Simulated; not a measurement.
Relaxation of ZrI4 (intended: SMILES [I][Zr]([I])([I])[I]; all coordinates scaled by 0.88). Method: PBE0/def2-TZVP with def2 ECPs, restricted.

Input:
```yaml
crystal:
  periodic: [false, false, false]
  atoms:
    - { symbol: Zr, position_ang: [0.0079, -0.0042, 0.0027] }
    - { symbol: I, position_ang: [1.939, -0.5688, -1.4067] }
    - { symbol: I, position_ang: [0.7322, 0.3599, 2.3244] }
    - { symbol: I, position_ang: [-1.047, 2.047, -0.8472] }
    - { symbol: I, position_ang: [-1.632, -1.8339, -0.0732] }
basis:
  gaussian: { orbitals: def2-TZVP }
hamiltonian:
  xc: pbe0
magnetization:
  spin_polarized: false
relax:
  f_tol: 0.004
  max_steps: 150
  escape_saddle: false
```

Output:

```
[...]
integrals: 0.28 GiB planned
2071 factors; their error is unknown
mean field: 2.44 GiB planned
mean field evaluation 1: about -33688.5226 eV, gradient 3.6e1 eV
mean field evaluation 2: about -33677.3562 eV, gradient 7.9e1 eV
mean field evaluation 4: about -33691.0010 eV, gradient 1.7e0 eV
mean field evaluation 8: about -33691.0087 eV, gradient 2.7e-2 eV
mean field evaluation 16: about -33692.0856 eV, gradient 2.0e-4 eV
mean field -33692.08558870 eV, -1238.1613080688 hartree, gradient 3.4e-5 eV, S^2 0.000000; 0 other end points of the search recorded, 0 dependent functions left out
the calculation of the forces begins
reference -33692.08561880 eV, -1238.1613091751 hartree; 56, 56 occupied and 184, 184 virtual orbitals, 2071 factors
relax step   1: F+E_penalty+E_count = -33692.08558870 eV  Δ(F+E_penalty+E_count) = +0.000e0 eV  max|allowed force component| = 3.776e0 eV/Å  Δτ_max = 0.0000 Å  (29 SCF iters, accepted)
these checks for a lower state are left out or cut short: starts, cluster_reference, orbital_swaps, neighbouring_geometries, increment
integrals: 0.27 GiB planned
2071 factors; their error is unknown
mean field: 2.37 GiB planned
mean field -33693.63508168 eV, -1238.2182508857 hartree, gradient 9.0e-6 eV, S^2 0.000000; 0 other end points of the search recorded, 0 dependent functions left out
the calculation of the forces begins
reference -33693.63511296 eV, -1238.2182520350 hartree; 56, 56 occupied and 184, 184 virtual orbitals, 2071 factors
relax step   2: F+E_penalty+E_count = -33693.63508168 eV  Δ(F+E_penalty+E_count) = -1.549e0 eV  max|allowed force component| = 2.949e-1 eV/Å  Δτ_max = 0.1973 Å  (38 SCF iters, accepted)
these checks for a lower state are left out or cut short: starts, cluster_reference, orbital_swaps, neighbouring_geometries, increment
integrals: 0.27 GiB planned
2071 factors; their error is unknown
mean field: 2.25 GiB planned
mean field evaluation 32: about -33693.6499 eV, gradient 9.8e-6 eV
mean field -33693.64991577 eV, -1238.2187960285 hartree, gradient 9.8e-6 eV, S^2 0.000000; 0 other end points of the search recorded, 0 dependent functions left out
the calculation of the forces begins
reference -33693.64994718 eV, -1238.2187971827 hartree; 56, 56 occupied and 184, 184 virtual orbitals, 2071 factors
relax step   3: F+E_penalty+E_count = -33693.64991577 eV  Δ(F+E_penalty+E_count) = -1.483e-2 eV  max|allowed force component| = 5.075e-3 eV/Å  Δτ_max = 0.0318 Å  (34 SCF iters, accepted)
these checks for a lower state are left out or cut short: starts, cluster_reference, orbital_swaps, neighbouring_geometries, increment
integrals: 0.27 GiB planned
2071 factors; their error is unknown
mean field: 2.25 GiB planned
mean field -33693.64992081 eV, -1238.2187962134 hartree, gradient 4.7e-6 eV, S^2 0.000000; 0 other end points of the search recorded, 0 dependent functions left out
the calculation of the forces begins
reference -33693.64995221 eV, -1238.2187973676 hartree; 56, 56 occupied and 184, 184 virtual orbitals, 2071 factors
relax step   4: F+E_penalty+E_count = -33693.64992081 eV  Δ(F+E_penalty+E_count) = -5.033e-6 eV  max|allowed force component| = 1.554e-4 eV/Å  Δτ_max = 0.0009 Å  (34 SCF iters, accepted)
integrals: 0.27 GiB planned
2071 factors; their error is unknown
mean field: 2.25 GiB planned
mean field evaluation 64: about -33693.6499 eV, gradient 3.9e-5 eV
mean field -33693.64992081 eV, -1238.2187962134 hartree, gradient 4.5e-6 eV, S^2 0.000000; 1 other end points of the search recorded, 0 dependent functions left out
the calculation of the forces begins
reference -33693.64995221 eV, -1238.2187973676 hartree; 56, 56 occupied and 184, 184 virtual orbitals, 2071 factors
Total energy: -33693.64995221 eV, -1238.2187973676 hartree
Atom 0 at     0.000056    -0.000019     0.000015 Å, force    -0.000014     0.000008    -0.000014 eV/Å
Atom 1 at     2.113402    -0.620667    -1.523433 Å, force     0.000058    -0.000024     0.000014 eV/Å
Atom 2 at     0.802659     0.385923     2.525723 Å, force     0.000057    -0.000022     0.000044 eV/Å
Atom 3 at    -1.141173     2.238823    -0.925960 Å, force    -0.000054     0.000155    -0.000060 eV/Å
Atom 4 at    -1.774844    -2.004060    -0.076347 Å, force    -0.000048    -0.000117     0.000015 eV/Å
Dipole moment:    -0.000003     0.000002    -0.000000 e Å
```

Vibrations at the relaxed geometry, end of the output:

```
2071 factors; their error is unknown
mean field: 2.25 GiB planned
mean field evaluation 224: about -33693.6488 eV, gradient 1.4e0 eV
mean field -33693.64991936 eV, -1238.2187961604 hartree, gradient 1.9e-6 eV, S^2 0.000000; 0 other end points of the search recorded, 0 dependent functions left out
the calculation of the forces begins
reference -33693.64995077 eV, -1238.2187973145 hartree; 56, 56 occupied and 184, 184 virtual orbitals, 2071 factors
Total energy: -33693.64995223 eV, -1238.2187973682 hartree
Atom 0 at     0.000056    -0.000019     0.000016 Å, force    -0.000014     0.000008    -0.000014 eV/Å
Atom 1 at     2.113402    -0.620667    -1.523433 Å, force     0.000058    -0.000024     0.000015 eV/Å
Atom 2 at     0.802659     0.385923     2.525723 Å, force     0.000057    -0.000022     0.000044 eV/Å
Atom 3 at    -1.141173     2.238823    -0.925960 Å, force    -0.000053     0.000155    -0.000060 eV/Å
Atom 4 at    -1.774844    -2.004060    -0.076346 Å, force    -0.000048    -0.000117     0.000015 eV/Å
Dipole moment:    -0.000002     0.000002    -0.000000 e Å
Vibrations: 42.88 42.88 52.86 52.86 52.86 163.32 261.36 261.36 261.36 cm⁻¹, zero-point energy 0.073880 eV
```

Outcome: the intended bonds are there; minimum. Bonds are judged by distance (1.2 times the sum of covalent radii, 1.32 for bridging hydrogen, 1.5 where pieces are held stiffly; atoms across a flat four-ring of two O, N, S or halogen bridges, and doubly bridged s-block atoms, are not joined).
